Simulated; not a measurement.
Someone proposes this structure and relaxes it. GeF2Cl2, start shape: square planar, trans Cl/F, Cl/F.

```xyz
5

Ge     0.0882     0.0882     0.0000
F      1.8233     0.0882     0.0000
F      0.0882     1.8233     0.0000
Cl    -2.0880     0.0882     0.0000
Cl     0.0882    -2.0880     0.0000
```
Charge 0, spin multiplicity 1.

Task: What does the optimisation end at, by PBE/def2-TZVP, restricted as run?

Result: After 6 energy evaluations the energy has fallen by 0.73 kcal/mol and the intended bonds are there, in a shape that is square planar, trans Cl/F, Cl/F. The end point (C2v): first-order saddle, 140i cm⁻¹. The lowest imaginary mode moves mainly F2, F3. The symmetry of the start probably held the run here.
Pushed off the saddle, the structure relaxes by a further 42.6 kcal/mol and now the bonds are those of the previous point, in a shape that is tetrahedral (now against before: Cl–Ge 2.12 against 2.18 Å; sorted bond angles differing by up to 68°). The end point (C2v): minimum.

Final geometry:
```xyz
5

Ge     0.0351     0.0351     0.0000
F      1.2887     0.2502     1.1731
F      0.2502     1.2887    -1.1731
Cl    -1.8498     0.2756     0.9407
Cl     0.2756    -1.8498    -0.9407
```

Bonds are judged by distance (1.2 times the sum of covalent radii, 1.32 for bridging hydrogen, 1.5 where pieces are held stiffly; atoms across a flat four-ring of two O, N, S or halogen bridges, and doubly bridged s-block atoms, are not joined).
